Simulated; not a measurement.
Results at the PBE0-D4/def2-TZVP geometry: HOMO–LUMO gap (PBE0/def2-TZVPP) 7.45 eV; size of the dipole moment (B3LYP/def2-TZVPP) 0.95 D; HOMO–LUMO gap (PBE/def2-TZVPP) 5.26 eV.

Each molecule was computed in one conformer, which needn't be the lowest.

**Question.** Which molecule gave them?
A. `C[SiH2]C=C(F)F`
B. `FB1CN1`
C. `[SiH3][CH2][InH2]`
D. `C[Si@H]1C[Si@@H]1[SiH3]`

**Answer.** A. The others give `FB1CN1`: 8.62, 1.79, 6.45; `[SiH3][CH2][InH2]`: 5.85, 1.02, 4.00; `C[Si@H]1C[Si@@H]1[SiH3]`: 4.82, 2.31, 3.18.

B3LYP here is the variant with VWN-RPA as its local correlation; programs differ in this.

Wall times of runs on species here: PBE0-D4/def2-TZVP vibrational analysis (2 runs), 56 s to 3.3 min each. They ran on 2 threads of Arm Neoverse V1 or Arm Neoverse V2. Shared hosts; development build.
